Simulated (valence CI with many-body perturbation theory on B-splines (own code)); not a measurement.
E1 transitions of Ac VII

Level of theory: configuration interaction combined with many-body perturbation theory (CI+MBPT): five valence electrons over a frozen Dirac-Fock core [Xe] 4f14 5d10, radial functions for each j: 11 s, 11 p, 10 d, 8 f, 5 g, 2 h, with the one-electron correlation potential Σ1, the two-electron term Σ2, the three-electron term Σ3, Breit, model QED; selected CI, second order for the rest, scaled by the run's own slope (own B-spline code, finite nucleus).

Against measured spectra of neutral and singly charged lanthanides and actinides this method errs by a few hundred cm⁻¹ within a configuration and by up to about 5,000 between configurations. No measured spectrum was set against this ion. As an estimate, levels hold to about 250 cm⁻¹ or 0.2 % of their energy and the worst to 1 %, as in measured heavy ions of charge 2 to 7; those with d or f electrons hold less well. Among the levels kept, up to 2300 cm⁻¹ of a level comes from second order outside the variational space, and about a tenth of that is noise between levels of different J, which matters for small intervals.

Lines 201 to 250 of 529 in falling wavelength, among levels below 49.001 eV, chosen from the strongest by gf and those to the six lowest levels. Wavelengths and rates use the calculated energies, so an error of 400 cm⁻¹ moves a line at 828.3 Å by 0.33 % and its rate by three times that or more. Electric multipoles are in the length gauge, E1 and E2 with the static RPA response of the core. Weak lines are less certain than strong ones. Lines between different terms over intervals too small for the method are left out, as are lines whose strength nearly cancels. Where a level lies close to another of its J and parity, the split of strength between their lines is uncertain. The highest levels of a list are the least certain.

Levels are named by their leading jj configuration (3d3/2^4 stands for four electrons in 3d with j = 3/2), which in mixed levels can hold well under half, so a name can repeat and another be missing. Letters in brackets count levels of one name in rising energy.

```tsv
λ vac (Å)	Upper	Lower	A (s⁻¹)	S (a.u.)
828.3	(6s^2 6p1/2 6p3/2 7p3/2) J=7/2	(6s^2 6p1/2 6p3/2 6d5/2) J=9/2	2.75e+09	6.17e+00
826.4	(6s^2 6p1/2 6p3/2 7p3/2) J=3/2 [a]	(6s^2 6p1/2 6p3/2 6d5/2) J=5/2 [a]	8.75e+08	9.75e-01
823.4	(6s 6p1/2^2 6p3/2 6d3/2) J=5/2	(6s^2 6p1/2 6p3/2 6d5/2) J=7/2 [a]	1.37e+08	2.27e-01
822.3	(5f5/2 6s 6p1/2^2 6p3/2) J=9/2	(5f7/2 6s^2 6p1/2 6p3/2) J=7/2 [a]	1.05e+08	2.87e-01
818.0	(5f5/2 6s 6p1/2^2 6p3/2) J=9/2	(5f7/2 6s^2 6p1/2 6p3/2) J=9/2 [a]	1.90e+08	5.13e-01
815.6	(5f7/2 6s 6p1/2 6p3/2^2) J=11/2 [c]	(5f5/2 6s^2 6p3/2^2) J=9/2	1.17e+08	3.78e-01
815.6	(6s^2 6p1/2 6p3/2 7p3/2) J=5/2 [a]	(6s^2 6p1/2 6p3/2 6d3/2) J=7/2	8.73e+08	1.40e+00
812.6	(6s^2 6p1/2 6p3/2 6d3/2) J=5/2 [b]	(6s^2 6p3/2^3) J=3/2	2.77e+07	4.41e-02
810.5	(6s 6p1/2^2 6p3/2 6d5/2) J=9/2	(6s^2 6p1/2 6p3/2 6d5/2) J=9/2	1.72e+08	4.52e-01
803.5	(5f7/2 6s 6p1/2^2 6p3/2) J=7/2 [a]	(5f7/2 6s^2 6p1/2 6p3/2) J=7/2 [b]	1.38e+08	2.83e-01
801.7	(6s^2 6p1/2^2 7p3/2) J=3/2	(6s 6p1/2^2 6p3/2^2) J=5/2	1.37e+09	1.39e+00
797.5	(6s^2 6p1/2 6p3/2 7p3/2) J=3/2 [b]	(6s^2 6p1/2 6p3/2 6d5/2) J=5/2 [a]	4.52e+08	4.53e-01
796.6	(5f7/2 6s 6p1/2^2 6p3/2) J=3/2	(5f7/2 6s^2 6p1/2 6p3/2) J=5/2 [b]	3.30e+08	3.29e-01
793.5	(5f5/2 6s 6p1/2^2 6p3/2) J=7/2 [a]	(5f5/2 6s^2 6p1/2 6p3/2) J=5/2 [a]	1.01e+08	1.99e-01
791.6	(6s 6p1/2^2 6p3/2 6d3/2) J=7/2	(6s^2 6p1/2 6p3/2 6d3/2) J=7/2	2.62e+08	5.13e-01
791.3	(5f7/2 6s 6p1/2^2 6p3/2) J=9/2 [a]	(5f5/2 6s^2 6p1/2 6p3/2) J=7/2 [b]	2.53e+08	6.19e-01
790.0	(5f7/2 6s 6p1/2^2 6p3/2) J=9/2 [a]	(5f7/2 6s^2 6p1/2 6p3/2) J=9/2 [c]	1.95e+08	4.75e-01
789.5	(5f7/2 6s 6p1/2^2 6p3/2) J=11/2	(5f7/2 6s^2 6p1/2 6p3/2) J=9/2 [a]	1.02e+08	2.97e-01
785.9	(5f5/2 6s 6p1/2^2 6p3/2) J=5/2 [a]	(5f5/2 6s^2 6p1/2 6p3/2) J=5/2 [a]	1.90e+08	2.73e-01
785.0	(5f5/2 6s 6p1/2^2 6p3/2) J=7/2 [a]	(5f5/2 6s^2 6p1/2 6p3/2) J=7/2 [a]	2.23e+08	4.26e-01
784.8	(6s^2 6p1/2 6p3/2 7p3/2) J=1/2 [a]	(6s^2 6p1/2 6p3/2 6d5/2) J=3/2 [a]	1.30e+09	6.20e-01
783.9	(6s^2 6p1/2 6p3/2 7p3/2) J=7/2	(6s^2 6p1/2 6p3/2 6d5/2) J=7/2 [a]	2.92e+08	5.56e-01
782.6	(6s 6p1/2^2 6p3/2^2) J=5/2	(6s^2 6p1/2 6p3/2^2) J=3/2	1.77e+08	2.51e-01
780.8	(6s^2 6p1/2 6p3/2 7p3/2) J=5/2 [b]	(6s^2 6p1/2 6p3/2 6d5/2) J=5/2 [a]	6.07e+08	8.56e-01
777.6	(5f5/2 6s 6p1/2^2 6p3/2) J=5/2 [a]	(5f5/2 6s^2 6p1/2 6p3/2) J=7/2 [a]	1.86e+08	2.59e-01
776.3	(6s^2 6p1/2^2 7p3/2) J=3/2	(6s^2 6p1/2^2 6d3/2) J=3/2	4.62e+08	4.27e-01
775.1	(6s^2 6p1/2 6p3/2 7p3/2) J=5/2 [a]	(6s^2 6p1/2 6p3/2 6d3/2) J=5/2 [a]	2.71e+08	3.74e-01
772.6	(5f7/2 6s 6p1/2^2 6p3/2) J=7/2 [a]	(5f7/2 6s^2 6p1/2 6p3/2) J=5/2 [a]	2.00e+08	3.64e-01
769.9	(5f7/2 6s 6p1/2^2 6p3/2) J=5/2 [a]	(5f7/2 6s^2 6p1/2 6p3/2) J=5/2 [a]	2.02e+08	2.73e-01
767.9	(6s 6p1/2^2 6p3/2 6d5/2) J=9/2	(6s^2 6p1/2 6p3/2 6d5/2) J=7/2 [a]	4.06e+08	9.07e-01
767.0	(6s^2 6p1/2 6p3/2 7p3/2) J=7/2	(6s^2 6p1/2 6p3/2 6d3/2) J=7/2	3.68e+08	6.55e-01
765.3	(6s 6p1/2^2 6p3/2 6d3/2) J=1/2	(6s^2 6p1/2 6p3/2 6d3/2) J=1/2 [a]	4.77e+08	2.11e-01
765.3	(6s 6p1/2^2 6p3/2 6d3/2) J=5/2	(6s^2 6p1/2 6p3/2 6d3/2) J=5/2 [a]	1.66e+08	2.20e-01
762.0	(5f5/2 6s 6p1/2^2 6p3/2) J=7/2 [b]	(5f5/2 6s^2 6p1/2 6p3/2) J=7/2 [b]	2.34e+08	4.08e-01
760.8	(5f5/2 6s 6p1/2^2 6p3/2) J=7/2 [b]	(5f7/2 6s^2 6p1/2 6p3/2) J=9/2 [c]	1.87e+08	3.25e-01
760.6	(6s 6p1/2^2 6p3/2 6d3/2) J=3/2 [a]	(6s^2 6p1/2 6p3/2 6d3/2) J=3/2 [a]	4.84e+08	4.20e-01
754.9	(6s^2 6p1/2 6p3/2 7p3/2) J=3/2 [b]	(6s^2 6p1/2 6p3/2 6d5/2) J=3/2 [a]	7.59e+08	6.45e-01
753.6	(5f7/2 6s 6p1/2^2 6p3/2) J=7/2 [a]	(5f7/2 6s^2 6p1/2 6p3/2) J=7/2 [a]	1.26e+08	2.12e-01
747.9	(6s 6p1/2^2 6p3/2^2) J=1/2	(6s^2 6p1/2 6p3/2^2) J=1/2	4.83e+08	2.00e-01
739.4	(6s^2 6p1/2 6p3/2 6d5/2) J=7/2 [b]	(5f5/2 6s^2 6p1/2^2) J=5/2	5.49e+07	8.76e-02
736.8	(6s^2 6p1/2 6p3/2 6d5/2) J=5/2 [b]	(6s^2 6p3/2^3) J=3/2	4.18e+07	4.95e-02
730.2	(6s^2 6p1/2^2 6d5/2) J=5/2	(6s^2 6p1/2 6p3/2^2) J=5/2	9.67e+07	1.12e-01
729.0	(5f7/2 6s 6p1/2^2 6p3/2) J=7/2 [b]	(5f7/2 6s^2 6p1/2 6p3/2) J=9/2 [c]	4.06e+08	6.20e-01
725.2	(6s 6p1/2^2 6p3/2 6d5/2) J=5/2	(6s^2 6p1/2 6p3/2 6d5/2) J=5/2 [a]	3.57e+08	4.04e-01
721.0	(5f7/2 6s 6p1/2^2 6p3/2) J=5/2 [b]	(5f7/2 6s^2 6p1/2 6p3/2) J=5/2 [b]	3.60e+08	3.99e-01
714.0	(5f7/2 6s 6p1/2^2 6p3/2) J=5/2 [a]	(5f5/2 6s^2 6p1/2 6p3/2) J=7/2 [a]	3.31e+08	3.57e-01
709.4	(5f5/2 6s 6p1/2^2 6p3/2) J=5/2 [b]	(5f5/2 6s^2 6p1/2 6p3/2) J=5/2 [b]	2.22e+08	2.35e-01
706.6	(6s 6p1/2^2 6p3/2 6d3/2) J=3/2 [b]	(6s^2 6p1/2 6p3/2 6d5/2) J=5/2 [a]	5.30e+08	3.69e-01
704.4	(5f5/2 6s 6p1/2^2 6p3/2) J=3/2 [b]	(5f5/2 6s^2 6p1/2 6p3/2) J=1/2	3.86e+08	2.66e-01
696.3	(5f7/2 6s 6p1/2^2 6p3/2) J=7/2 [b]	(5f7/2 6s^2 6p1/2 6p3/2) J=7/2 [b]	2.00e+08	2.67e-01
```

The run behind this needed 15 min (wall time) on one thread of Intel Xeon at 2.3 GHz. The host was shared with other jobs, which can slow a run.
